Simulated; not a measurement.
Reaction (ligand exchange at a B–F bond): `C[SiH2]B(F)F` + NH₃ → `C[SiH2]B(N)F` + H–F

Program: an electronic-structure code. Geometries: PBE0-D4/def2-TZVP. ΔE: electronic, gas phase. CBS: MP2 limit from def2 TZ/QZ plus the TZ coupled-cluster correction, frozen cores. This one scheme is used for every species. Functionals use def2-TZVPP. One conformer a species, not always the lowest.

```tsv
level	ΔE (kJ/mol)	difference from CCSD(T)/CBS
r2SCAN-D4	30.7	5.3
ωB97M-V	29.7	4.3
PBE	27.0	1.6
r2SCAN	31.6	6.2
HF/def2-TZVPP	42.8	17.4
SCS-MP2/def2-TZVPP	29.0	3.6
HF/def2-QZVPP	43.5	18.1
MP2/def2-QZVPP	23.2	-2.2
HF/CBS(def2)	43.6	18.2
CCSD/CBS(def2)	27.0	1.6
CCSD(T)/CBS	25.4	0
```

Largest T1 diagnostic among the species: 0.013.

In def2-TZVPP, CCSD(T) changes the Hartree–Fock value by −14.3 kJ/mol (the triples alone add −1.6 kJ/mol) and MP2 changes it by −18.1 kJ/mol. The D4 term adds −4.9 kJ/mol with B3LYP and −2.7 kJ/mol with PBE0; it sums over pairs of atoms, weighted by their polarisabilities, and B3LYP, whose exchange is more repulsive, gets the larger term.

B3LYP here is the variant with VWN-RPA as its local correlation; programs differ in this.

CCSD(T)/CBS has its own doubt, a few kJ/mol and more with outer-core shells, so smaller differences from it don't rank the levels.

Wall times of runs on species here (2 to 12 atoms): PBE0-D4/def2-TZVPP single point (4 runs), 0.15 to 2.3 s each; CCSD(T)/def2-TZVPP single point (4 runs), 0.25 to 88 s each. They ran on 2 to 4 threads of various AMD EPYC, Arm Neoverse and Intel Xeon processors (where recorded). Some hosts were shared, so the times are rough. The program was a development build.
